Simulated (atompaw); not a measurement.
Logarithmic derivatives: nobelium, PAW (atompaw)

```
Element                 : nobelium
Generator               : atompaw 4.2.0.5
Type                    : PAW
Functional              : PBE
Relativity              : scalar-relativistic
Frozen core             : [Xe] 4f14 5d10
Valence charge          : 24
Reference configuration : 5f13 6s2 6p6 6d0 7s0 7p0 (charge +3)
Partial waves           : 6s (bound): rc 1.35 bohr; 7s (bound, empty): rc 3.00 bohr; 6p (bound): rc 2.40 bohr; 7p (bound, empty): rc 2.30 bohr; 6d (bound, empty): rc 3.00 bohr; 6d channel at -1.3 Ry: rc 3.00 bohr; 5f (bound): rc 1.40 bohr; 5f channel at -2.3 Ry: rc 1.40 bohr
Local potential         : ultrasoft scheme with l = 4 at 0 Ry, radius 2.85 bohr
Core correction         : smooth core density matched at 2.25 bohr
Augmentation charge     : sinc compensation charge, radius 2.40 bohr; PAW radius 3.00 bohr; waves and projectors: custom polynom2 7 10 vanderbiltortho
```

The phase is arctan(r·u′/u) with u = r·R(r), unwrapped; energies in Ry, scanned from -9 to 5 Ry. A pole is an energy at which the radial function vanishes at the test radius. The pseudo phase is shifted by a multiple of π to meet the all-electron one at the reference energy, and phase errors are pseudo minus all-electron; the curves can meet again beyond the range given. Levels narrower than the energy grid can be missing from the lists of poles.

```tsv
channel	radius (bohr)	reference energy (Ry)	poles, all-electron	poles, pseudo	unbroken range about the reference energy with phases within 0.05 rad	phase error 1 Ry above the reference energy (rad)
s	3.00	-1.85	-6.94, -0.28	-6.94, -0.34, 4.43	below 1.2	-0.004
p	3.00	-1.28	-3.93, 1.63	-3.93, 1.57	below 3.5	-0.002
d	3.00	-1.74	-1.16, 4.34	-1.16, 4.74	below 0.8	+0.000
f	3.00	-2.70	-2.68, 1.79	-2.68, 2.45	below -0.5	+0.000
```

Phases in the f channel:

| E (Ry) | all-electron | pseudo |
| --- | --- | --- |
| -9.00 | 1.453 | 1.453 |
| -8.52 | 1.450 | 1.450 |
| -8.04 | 1.446 | 1.446 |
| -7.56 | 1.441 | 1.441 |
| -7.08 | 1.436 | 1.436 |
| -6.60 | 1.431 | 1.431 |
| -6.12 | 1.424 | 1.424 |
| -5.64 | 1.417 | 1.417 |
| -5.16 | 1.408 | 1.408 |
| -4.68 | 1.398 | 1.398 |
| -4.20 | 1.385 | 1.385 |
| -3.72 | 1.368 | 1.368 |
| -3.24 | 1.343 | 1.343 |
| -2.76 | 1.167 | 1.167 |
| -2.28 | -1.820 | -1.820 |
| -1.80 | -1.879 | -1.879 |
| -1.32 | -1.966 | -1.965 |
| -0.84 | -2.146 | -2.135 |
| -0.36 | -2.695 | -2.614 |
| 0.12 | -3.914 | -3.746 |
| 0.60 | -4.416 | -4.326 |
| 1.08 | -4.589 | -4.524 |
| 1.56 | -4.680 | -4.619 |
| 2.04 | -4.743 | -4.676 |
| 2.52 | -4.799 | -4.717 |
| 3.00 | -4.862 | -4.751 |
| 3.48 | -4.955 | -4.781 |
| 3.96 | -5.150 | -4.810 |
| 4.44 | -5.870 | -4.843 |
| 4.92 | -7.197 | -4.882 |

Cost: the atompaw run behind this took 15 s (wall time) on one thread (processor not recorded).
